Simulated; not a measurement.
Consider the formal exchange of groups at the In–C bond: `C[CH2][In]([F])[SH]` + `C=C=CS` → `[F][In]([SH])[SH]` + `C=C=CCC`.

Calculated with an electronic-structure code (gas phase, PBE0-D4/def2-TZVP geometries, no zero-point term in ΔE). CCSD(T)/CBS adds triple-zeta CCSD(T) − MP2 to the extrapolated MP2 energy (def2 sets, frozen cores). DFT in def2-TZVPP. def2 core potentials past Kr. For In outer-core shells are correlated without core-valence functions, which leaves a few kJ/mol of doubt a bond. One conformer a species, not always the lowest.

```
              species  BHLYP energy (Eh)
`C[CH2][In]([F])[SH]`         -767.97692
             `C=C=CS`         -514.82541
  `[F][In]([SH])[SH]`        -1087.61851
            `C=C=CCC`         -195.23230
```

Task: Work out ΔE.

Result: ΔE = (-1087.61851) + (-195.23230) − (-767.97692) − (-514.82541) = -0.04848 Eh = -1.32 eV. CCSD(T)/CBS gives -1.22 eV.

Largest T1 diagnostic among the species: 0.015.

From BLYP to BHLYP (50 % exact exchange), in def2-TZVPP and without D4, ΔE moves by −0.19 eV. Leaving LDA and LC-ωPBE aside and taking each functional with its dispersion term where it has one, the values, not all of them listed here, spread over 0.20 eV, from BHLYP-D4 to BLYP-D4.

Wall-clock times of runs on species here (6 to 13 atoms): BLYP-D4/def2-TZVPP single point (4 runs), 1.4 to 4.5 s each; PBE0-D4/def2-TZVP vibrational analysis (4 runs), 57 s to 6.2 min each. They ran on 2 to 4 threads of Arm Neoverse V2 (where recorded). Some hosts were shared, so the times are rough. The program was a development build.
